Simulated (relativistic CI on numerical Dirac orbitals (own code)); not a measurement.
**Energy levels of At LXXXIII**

Calculated at this level of theory: Dirac-Coulomb-Breit CI, KLI orbitals optimised for each configuration, QED by a radiative potential, unscaled Slater integrals (own radial code, finite nucleus).

Configurations in the expansion (outside the closed core 1s2): 2s, 2p, 3s, 3p, 3d, 4s, 4p, 4d, 4f, 5s, 5p, 5d, 5f, 5g. Levels of other configurations are missing.

The lowest level is 2s ²S1/2, with 100 % of that term; Hund's rules for 2s give ²S with J = 1/2, in agreement.

| No. | Configuration | Term | J | E (eV) | % | Next component (%) | Landé g | jj configuration (%) |
| --- | --- | --- | --- | --- | --- | --- | --- | --- |
| 1 | 2s | ²S | 1/2 | 0.0 | 100 |  | 1.931 | 2s (100) |
| 2 | 2p | ²P° | 1/2 | 248.0 | 100 |  | 0.595 | 2p1/2 (100) |
| 3 | 2p | ²P° | 3/2 | 3105.7 | 100 |  | 1.284 | 2p3/2 (100) |
| 4 | 3s | ²S | 1/2 | 15456.5 | 100 |  | 1.972 | 3s (100) |
| 5 | 3p | ²P° | 1/2 | 15522.0 | 100 |  | 0.635 | 3p1/2 (100) |
| 6 | 3p | ²P° | 3/2 | 16375.6 | 100 |  | 1.311 | 3p3/2 (100) |
| 7 | 3d | ²D | 3/2 | 16387.4 | 100 |  | 0.777 | 3d3/2 (100) |
| 8 | 3d | ²D | 5/2 | 16614.5 | 100 |  | 1.179 | 3d5/2 (100) |
| 9 | 4s | ²S | 1/2 | 20714.5 | 100 |  | 1.985 | 4s (100) |
| 10 | 4p | ²P° | 1/2 | 20740.6 | 100 |  | 0.649 | 4p1/2 (100) |
| 11 | 4p | ²P° | 3/2 | 21097.4 | 100 |  | 1.321 | 4p3/2 (100) |
| 12 | 4d | ²D | 3/2 | 21102.5 | 100 |  | 0.787 | 4d3/2 (100) |
| 13 | 4d | ²D | 5/2 | 21199.1 | 100 |  | 1.189 | 4d5/2 (100) |
| 14 | 4f | ²F° | 5/2 | 21199.1 | 100 |  | 0.845 | 4f5/2 (100) |
| 15 | 4f | ²F° | 7/2 | 21245.3 | 100 |  | 1.131 | 4f7/2 (100) |
| 16 | 5s | ²S | 1/2 | 23090.6 | 100 |  | 1.992 | 5s (100) |
| 17 | 5p | ²P° | 1/2 | 23103.5 | 100 |  | 0.655 | 5p1/2 (100) |
| 18 | 5p | ²P° | 3/2 | 23284.4 | 100 |  | 1.326 | 5p3/2 (100) |
| 19 | 5d | ²D | 3/2 | 23287.0 | 100 |  | 0.791 | 5d3/2 (100) |
| 20 | 5d | ²D | 5/2 | 23336.5 | 100 |  | 1.193 | 5d5/2 (100) |
| 21 | 5f | ²F° | 5/2 | 23336.6 | 100 |  | 0.849 | 5f5/2 (100) |
| 22 | 5g | ²G | 7/2 | 23360.3 | 100 |  | 0.881 | 5g7/2 (100) |
| 23 | 5f | ²F° | 7/2 | 23360.3 | 100 |  | 1.136 | 5f7/2 (100) |
| 24 | 5g | ²G | 9/2 | 23374.3 | 100 |  | 1.104 | 5g9/2 (100) |

Energies count from the lowest computed level; ° marks odd parity. Filled j subshells are mostly left out of the jj labels.

The mean weight of the leading LS term, summed over parents, in these 24 levels is 100 %, and that of the leading jj configuration (from the same eigenvectors) 100 %.

At this charge energies of transitions that change n are usually good to better than 1 %, and those within a shell (Δn = 0) to a few per cent.

The calculation behind this took 0.72 s on one thread (processor not recorded).
